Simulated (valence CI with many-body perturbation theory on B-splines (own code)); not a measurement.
E1 line list for Sg101+

Level of theory: valence CI with perturbative core correlation (CI+MBPT): three valence electrons over a frozen Dirac-Fock core [He], a basis of 11 s, 11 p, 10 d, 8 f, 5 g, 2 h functions for each j, with the one-electron correlation potential Σ1, the two-electron term Σ2, the three-electron term Σ3, Breit, model QED; selected CI, second order for the rest, scaled by the run's own slope (own B-spline code, finite nucleus).

No measured spectrum was set against this ion. As an estimate, large intervals hold to a few tenths of a per cent, small ones and those within an open d or f shell to about a per cent.

Lines 101 to 150 of 585 in falling wavelength, among levels below 41175 eV, chosen from the strongest by gf and those to the six lowest levels. Wavelengths and rates use the calculated energies. Electric multipoles are in the length gauge with retardation, E1 and E2 with the static RPA response of the core. Weak lines are less certain than strong ones. Lines between different terms over intervals too small for the method are left out, as are lines whose strength nearly cancels.

Levels are named by their leading jj configuration (3d3/2^4 stands for four electrons in 3d with j = 3/2), which in mixed levels can hold well under half, so a name can repeat and another be missing. Letters in brackets count levels of one name in rising energy.

| λ vac (nm) | Upper | Lower | A (s⁻¹) | log gf | Branch % |
| --- | --- | --- | --- | --- | --- |
| 0.4921 | (2p1/2 2p3/2 3d3/2) J=3/2 [b] | (2p1/2 2p3/2 3p1/2) J=3/2 [b] | 2.83e+13 | -0.39 | 0.3 |
| 0.4919 | (2s 2p1/2 3d3/2) J=1/2 | (2s 2p1/2 3p1/2) J=1/2 [b] | 3.72e+13 | -0.57 | 0.3 |
| 0.4883 | (2p1/2 2p3/2 3d3/2) J=1/2 [b] | (2p1/2 2p3/2 3p1/2) J=3/2 [b] | 3.30e+13 | -0.63 | 0.3 |
| 0.4824 | (2s 2p3/2 3d3/2) J=5/2 [a] | (2s 2p3/2 3p1/2) J=3/2 [a] | 2.32e+13 | -0.31 | 0.3 |
| 0.4812 | (2s 2p3/2 3d3/2) J=5/2 [a] | (2s 2p3/2 3p1/2) J=5/2 | 2.67e+13 | -0.25 | 0.3 |
| 0.4808 | (2s 2p3/2 3d3/2) J=3/2 [b] | (2s 2p3/2 3p1/2) J=3/2 [b] | 2.14e+13 | -0.53 | 0.2 |
| 0.4808 | (2s 2p3/2 3d3/2) J=3/2 [b] | (2s 2p3/2 3p1/2) J=1/2 | 2.71e+13 | -0.42 | 0.3 |
| 0.4805 | (2s^2 3d3/2) J=3/2 | (2s^2 3p1/2) J=1/2 | 4.86e+13 | -0.17 | 0.5 |
| 0.4801 | (2s 2p3/2 3d3/2) J=5/2 [b] | (2s 2p3/2 3p1/2) J=3/2 [b] | 5.02e+13 | 0.02 | 0.6 |
| 0.4801 | (2s 2p3/2 3d3/2) J=3/2 [a] | (2s 2p3/2 3p1/2) J=3/2 [a] | 4.03e+13 | -0.25 | 0.4 |
| 0.4800 | (2p1/2^2 3d3/2) J=3/2 | (2p1/2^2 3p1/2) J=1/2 | 5.08e+13 | -0.15 | 3.5 |
| 0.4795 | (2s 2p3/2 3d3/2) J=7/2 | (2s 2p3/2 3p1/2) J=5/2 | 5.00e+13 | 0.14 | 0.6 |
| 0.4790 | (2p1/2 2p3/2 3p3/2) J=3/2 [a] | (2p1/2 2p3/2 3s) J=3/2 [b] | 4.04e+13 | -0.25 | 2.4 |
| 0.4789 | (2s 2p3/2 3d3/2) J=3/2 [a] | (2s 2p3/2 3p1/2) J=5/2 | 1.05e+13 | -0.84 | 0.1 |
| 0.4788 | (2p1/2 2p3/2 3d3/2) J=5/2 [a] | (2p1/2 2p3/2 3p1/2) J=5/2 | 1.34e+13 | -0.56 | 0.9 |
| 0.4782 | (2p1/2 2p3/2 3p3/2) J=1/2 [a] | (2p1/2 2p3/2 3s) J=1/2 | 3.53e+13 | -0.62 | 2.0 |
| 0.4781 | (2s 2p1/2 3p3/2) J=3/2 [b] | (2s 2p1/2 3s) J=1/2 [b] | 3.75e+13 | -0.29 | 3.3 |
| 0.4780 | (2s 2p1/2 3d3/2) J=3/2 [a] | (2s 2p1/2 3p1/2) J=1/2 [a] | 4.85e+13 | -0.18 | 1.9 |
| 0.4777 | (2p1/2 2p3/2 3d3/2) J=5/2 [a] | (2p1/2 2p3/2 3p1/2) J=3/2 [a] | 3.78e+13 | -0.11 | 2.6 |
| 0.4777 | (2p1/2 2p3/2 3p3/2) J=3/2 [a] | (2p1/2 2p3/2 3s) J=1/2 | 1.18e+13 | -0.79 | 0.7 |
| 0.4775 | (2s 2p3/2 3d3/2) J=1/2 [a] | (2s 2p3/2 3p1/2) J=3/2 [a] | 5.20e+13 | -0.45 | 0.6 |
| 0.4772 | (2s 2p1/2 3p3/2) J=1/2 | (2s 2p1/2 3s) J=1/2 [b] | 5.60e+13 | -0.42 | 2.9 |
| 0.4771 | (2s 2p1/2 3d3/2) J=5/2 | (2s 2p1/2 3p1/2) J=3/2 | 5.10e+13 | 0.02 | 3.8 |
| 0.4770 | (2s 2p3/2 3p3/2) J=3/2 [a] | (2s 2p3/2 3s) J=3/2 [a] | 5.65e+13 | -0.11 | 4.6 |
| 0.4769 | (2p1/2 2p3/2 3d3/2) J=3/2 [a] | (2p1/2 2p3/2 3p1/2) J=3/2 [a] | 1.86e+13 | -0.60 | 0.5 |
| 0.4768 | (2s 2p3/2 3d3/2) J=1/2 [b] | (2s 2p3/2 3p1/2) J=1/2 | 4.42e+13 | -0.52 | 0.5 |
| 0.4764 | (2p1/2 2p3/2 3d3/2) J=3/2 [a] | (2p1/2 2p3/2 3p1/2) J=1/2 | 2.86e+13 | -0.41 | 0.8 |
| 0.4762 | (2p1/2 2p3/2 3d3/2) J=7/2 | (2p1/2 2p3/2 3p1/2) J=5/2 | 5.19e+13 | 0.15 | 5.2 |
| 0.4760 | (2p1/2 2p3/2 3p3/2) J=7/2 | (2p1/2 2p3/2 3s) J=5/2 | 7.19e+13 | 0.29 | 4.3 |
| 0.4753 | (2p1/2 2p3/2 3p3/2) J=5/2 [a] | (2p1/2 2p3/2 3s) J=3/2 [a] | 7.06e+13 | 0.16 | 3.9 |
| 0.4748 | (2s 2p3/2 3p3/2) J=5/2 [b] | (2s 2p3/2 3s) J=3/2 [b] | 6.70e+13 | 0.13 | 4.3 |
| 0.4736 | (2p1/2 2p3/2 3d3/2) J=1/2 [a] | (2p1/2 2p3/2 3p1/2) J=1/2 | 4.68e+13 | -0.50 | 1.8 |
| 0.4733 | (2s 2p1/2 3d3/2) J=3/2 [b] | (2s 2p1/2 3p1/2) J=3/2 | 2.23e+13 | -0.52 | 0.2 |
| 0.4723 | (2p1/2 2p3/2 3d3/2) J=5/2 [b] | (2p1/2 2p3/2 3p1/2) J=5/2 | 1.47e+13 | -0.53 | 0.1 |
| 0.4723 | (2p1/2^2 3p3/2) J=3/2 | (2p1/2^2 3s) J=1/2 | 7.25e+13 | -0.01 | 5.4 |
| 0.4714 | (2s 2p3/2 3p3/2) J=5/2 [a] | (2s 2p3/2 3s) J=3/2 [a] | 3.10e+13 | -0.21 | 2.8 |
| 0.4713 | (2p1/2 2p3/2 3d3/2) J=3/2 [b] | (2p1/2 2p3/2 3p1/2) J=5/2 | 1.11e+13 | -0.83 | 0.1 |
| 0.4713 | (2s 2p3/2 3p3/2) J=7/2 | (2s 2p3/2 3s) J=5/2 | 7.50e+13 | 0.30 | 68.8 |
| 0.4704 | (2p1/2 2p3/2 3p3/2) J=3/2 [b] | (2p1/2 2p3/2 3s) J=3/2 [b] | 1.39e+13 | -0.73 | 0.8 |
| 0.4697 | (2p1/2 2p3/2 3p3/2) J=5/2 [b] | (2p1/2 2p3/2 3s) J=3/2 [b] | 3.54e+13 | -0.15 | 2.0 |
| 0.4696 | (2s 2p3/2 3p3/2) J=1/2 [a] | (2s 2p3/2 3s) J=3/2 [a] | 6.19e+13 | -0.39 | 3.1 |
| 0.4691 | (2p1/2 2p3/2 3p3/2) J=3/2 [b] | (2p1/2 2p3/2 3s) J=1/2 | 2.17e+13 | -0.54 | 1.2 |
| 0.4689 | (2s 2p3/2 3p3/2) J=3/2 [b] | (2s 2p3/2 3s) J=3/2 [b] | 3.43e+13 | -0.34 | 2.4 |
| 0.4682 | (2s 2p1/2 3p3/2) J=3/2 [a] | (2s 2p1/2 3s) J=1/2 [a] | 6.93e+13 | -0.04 | 13.3 |
| 0.4679 | (2s^2 3p3/2) J=3/2 | (2s^2 3s) J=1/2 | 7.66e+13 | 0.00 | 55.6 |
| 0.4678 | (2s 2p1/2 3p3/2) J=5/2 | (2s 2p1/2 3s) J=3/2 | 7.64e+13 | 0.18 | 63.6 |
| 0.4676 | (2s 2p3/2 3p3/2) J=3/2 [a] | (2s 2p3/2 3s) J=5/2 | 1.54e+13 | -0.70 | 1.3 |
| 0.4668 | (2p1/2 2p3/2 3p3/2) J=5/2 [b] | (2p1/2 2p3/2 3s) J=5/2 | 3.77e+13 | -0.13 | 2.1 |
| 0.4664 | (2s 2p3/2 3p3/2) J=3/2 [b] | (2s 2p3/2 3s) J=1/2 | 3.66e+13 | -0.32 | 2.5 |
| 0.4658 | (2s 2p1/2 3p3/2) J=3/2 [b] | (2s 2p1/2 3s) J=3/2 | 3.47e+13 | -0.35 | 3.1 |

(1) How does gf follow from A for the line at 0.4736 nm?

Results:

(1) gf = 1.4992 × (2J+1)_upper × A / σ², with σ = 21113706 cm⁻¹ and 2J+1 = 2: gf = 0.315.

The calculation behind this needed 1.8 min on one thread of Intel Xeon Platinum 8259CL (Skylake/Cascade Lake). The host was shared, so the time is rough.
